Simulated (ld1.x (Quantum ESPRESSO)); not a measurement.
# Configuration tests for Zr (Z = 40) (RRKJ)

```json
{"Element": "zirconium (Zr)", "Generator": "ld1.x (Quantum ESPRESSO) 7.5", "Type": "norm-conserving RRKJ (Kleinman–Bylander form)", "Functional": "BLYP", "Relativity": "scalar-relativistic", "Frozen core": "[Ar] 3d10", "Valence charge": "12", "Reference configuration": "4s2 4p6 4d2 5s1 5p0 (charge +1)", "Partial waves": "4s (bound): rc 1.40 bohr; 4p (bound): rc 1.45 bohr; 4d (bound): rc 1.75 bohr", "Local potential": "the d channel", "Core correction": "Bessel-smoothed model core inside 1.10 bohr", "rho0": "0.01"}
```

Occupied shells without a wave of their own: 5s. They enter only through the test configuration that unscreens the potential, and ld1.x also counts them in the model core charge.

Energies are relative to the spin-unpolarised reference configuration 4s2 4p6 4d2 5s1 5p0; without spin polarisation the order of configurations can differ from experiment.

ld1.x takes every shell without a wave as core, so the model core holds the 5s electrons as well and exchange and correlation see them twice. This cancels in the reference configuration, but the file is broken for other ones, and its errors say nothing about a proper core correction.

| valence configuration | charge | ΔE all-electron (eV) | error AE − PS (meV) |
| --- | --- | --- | --- |
| 4s2 4p6 4d2 5s2 5p0 | 0 | -7.061 | -112 |
| 4s2 4p6 4d2 5s0 5p0 | +2 | 13.046 | +2.1 |
| 4s2 4p6 4d1 5s0 5p0 | +3 | 35.610 | -73 |
| 4s2 4p6 4d2 5s0 5p2 | 0 | -0.753 | -53 |
| 4s2 4p6 4d0 5s0 5p0 | +4 | 69.759 | -152 |
| 4s2 4p6 4d1 5s2 5p1 | 0 | -4.067 | -193 |
| 4s2 4p6 4d2 5s0 5p1 | +1 | 3.757 | +46 |

Timing: the calculation behind this needed 2.1 s of wall time on one thread (processor not recorded).
